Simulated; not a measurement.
Relaxation of CH$_{7}$AlClNSi (12 atoms, charge 0, multiplicity 1), to a largest force component of 0.015 eV/Å in at most 40 steps.

These are results of RKS PBE0-D4/def2-SVP, not measurements.

```xyz
12
Properties=species:S:1:pos:R:3
N -0.600 1.634 1.531
C -0.601 1.238 0.129
Al 0.817 -0.112 -0.124
Si 0.381 -2.274 -0.859
Cl 1.304 -2.677 -2.674
H -1.473 2.330 1.619
H 0.226 2.263 1.712
H -1.523 0.783 -0.155
H -0.405 2.124 -0.500
H 2.369 0.273 0.226
H -1.156 -2.376 -1.046
H 0.739 -3.261 0.173
```

Task: Where does it end, and by what steps?

Result: The run ended unconverged. After 39 steps the energy has fallen by 1.139 eV; H6 moved furthest, 1.73 Å. Joined: N1–Al3 (2.79 → 2.03 Å).

```csv
step,energy less start (eV),largest force component (eV/Å),accepted
0,0.0000,2.578,yes
2,-0.5515,0.269,yes
4,-0.7553,0.343,yes
6,-1.0163,0.386,yes
8,-1.0879,0.163,yes
10,-1.1140,0.301,yes
12,-1.1237,0.085,yes
14,-1.1266,0.029,yes
16,-1.1274,0.029,yes
18,-1.1281,0.038,yes
20,-1.1286,0.074,yes
22,-1.1292,0.047,yes
24,-1.1299,0.036,yes
26,-1.1312,0.067,yes
28,-1.1324,0.090,yes
30,-1.1333,0.031,yes
32,-1.1341,0.026,yes
34,-1.1349,0.055,yes
36,-1.1358,0.133,yes
38,-1.1381,0.090,yes
39,-1.1390,0.106,yes
```

```xyz
12
Properties=species:S:1:pos:R:3
N -0.519 1.104 1.026
C -0.335 1.541 -0.412
Al 1.018 0.206 0.052
Si 0.321 -2.093 -0.415
Cl 0.072 -2.274 -2.502
H -1.408 0.646 1.220
H -0.383 1.845 1.712
H -1.219 1.303 -1.021
H -0.110 2.615 -0.469
H 2.422 0.663 0.645
H -1.018 -2.410 0.192
H 1.236 -3.203 0.005
```

Time of the run: 2.1 min on 2 threads of Intel(R) Xeon(R) 6975P-C (Granite Rapids) (shared host), peak memory 0.3 GiB.
